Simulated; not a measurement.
A geometry optimisation was started from the structure below. Cu2Br2, start arrangement: trans-bent.

```xyz
4

Cu     0.0000     0.0000    -1.3200
Cu     0.0000     0.0000     1.3200
Br    -2.1924     0.0000    -2.5800
Br     2.1924     0.0000     2.5800
```
Charge 0, spin multiplicity 1.

Calculation: B3LYP (VWN5)-D3(BJ)/def2-TZVP, restricted.

After 12 energy evaluations the energy has fallen by 227.2 kJ/mol and the atoms rearrange to a network that is planar, 4 bonds (2 Br with 2 neighbours, 2 Cu with 2 neighbours). Against the start: No longer counted as bonds: Cu1–Cu2 (2.64 → 2.46 Å). Newly counted as bonds: Cu1–Br4 (4.47 → 2.41 Å), Cu2–Br3 (4.47 → 2.41 Å). The end point (D2h): minimum.

Final geometry:
```xyz
4

Cu     0.7901     0.0000    -0.9413
Cu    -0.7901     0.0000     0.9413
Br    -1.5866     0.0000    -1.3318
Br     1.5866     0.0000     1.3318
```

Bonds are judged by distance (1.2 times the sum of covalent radii, 1.32 for bridging hydrogen, 1.5 where pieces are held stiffly; atoms across a flat four-ring of two O, N, S or halogen bridges, and doubly bridged s-block atoms, are not joined).
